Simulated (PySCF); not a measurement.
A side-by-side comparison of computed properties.

First species: C8H18Si.
Structure used (GFN2-xTB), in Å, numbered top down from 1:
```xyz
27
C8H18Si angstrom
C      2.6396    0.2402    1.8515
C      1.6831   -0.6066    1.0196
C      0.7386    0.2233    0.1409
C      1.5071    1.0281   -0.9053
C     -0.2628   -0.6927   -0.5548
C     -1.1930   -1.5603    0.3071
C     -2.3269   -1.2823   -0.6838
C     -1.5157   -0.0919   -1.2333
Si    -2.1825    1.5703   -0.6006
H      3.2055   -0.3923    2.5323
H      2.0884    0.9697    2.4414
H      3.3458    0.7700    1.2181
H      2.2592   -1.2842    0.3845
H      1.0820   -1.2197    1.6941
H      0.1884    0.9180    0.7859
H      2.1828    0.3794   -1.4599
H      2.0901    1.8190   -0.4416
H      0.8170    1.4845   -1.6103
H      0.2825   -1.3215   -1.2662
H     -0.9065   -2.6016    0.4462
H     -1.3830   -1.1075    1.2790
H     -2.4437   -2.0832   -1.4132
H     -3.3022   -1.0593   -0.2538
H     -1.4514   -0.0648   -2.3244
H     -2.3753    1.5424    0.8516
H     -3.4893    1.7690   -1.2354
H     -1.2979    2.6804   -0.9573
```

Second species: C8H18Si.
SMILES: `C=CCC[Si@@H](C)C(C)C`

Levels: PBE0/pcSseg-1 for dipole moment, HOMO energy, LUMO energy and HOMO–LUMO gap; GFN2-xTB for rotational constant A and rotational constant C. Geometries: GFN2-xTB. Each species is one conformer at its optimised geometry, gas phase, non-relativistic unless stated. Electronic properties by PySCF.

The conformers computed, where there is a choice (atom-mapped SMILES and torsion angles):
- `[CH3:1][CH2:2][C@@H:3]([CH3:4])[C@H:5]1[CH2:6][CH2:7][C@H:8]1[SiH3:9]`: C1–C2–C3–C4 63°, C2–C3–C5–C6 60°
- `[CH2:1]=[CH:2][CH2:3][CH2:4][Si@@H:5]([CH3:6])[CH:7]([CH3:8])[CH3:9]`: C1–C2–C3–C4 120°, C2–C3–C4–Si5 176°, C3–C4–Si5–C6 58°, C4–Si5–C7–C8 -178°

```tsv
property	column X	column Y
dipole moment	0.85 D	0.51 D
HOMO energy	-7.93 eV	-7.29 eV
LUMO energy	1.04 eV	0.51 eV
HOMO–LUMO gap	8.97 eV	7.80 eV
rotational constant A	1.998 GHz	2.569 GHz
rotational constant C	0.707 GHz	0.489 GHz
```

Task: Which column belongs to which species?

Result: Column X is the first species and column Y the second. The first has 27 atoms and 80 electrons, the second 27 and 80.

Task: How does each property change from the first species to the second?

Result: dipole moment -0.34 D; HOMO energy +0.64 eV; LUMO energy -0.53 eV; HOMO–LUMO gap -1.17 eV; rotational constant A +0.571 GHz; rotational constant C -0.218 GHz.

On the first: The dipole equals about 2.8 × 10⁻³⁰ C·m (1 D = 3.33564 × 10⁻³⁰ C·m). A dipole of 0.85 D is allowed in C1, and pure rotational transitions are dipole-allowed.

On the second: The dipole matches unit charges of opposite sign 0.11 Å apart (1 e·Å = 4.8032 D).

Time and hardware: of two timed runs behind this (PBE0/pcSseg-1 NMR shielding; inputs of 27 atoms), the shorter needed 2.2 min of wall time and the longer 3.3 min, on one thread of Arm Neoverse N1 or Intel Xeon at 2.5 GHz. The hosts were shared with other jobs.
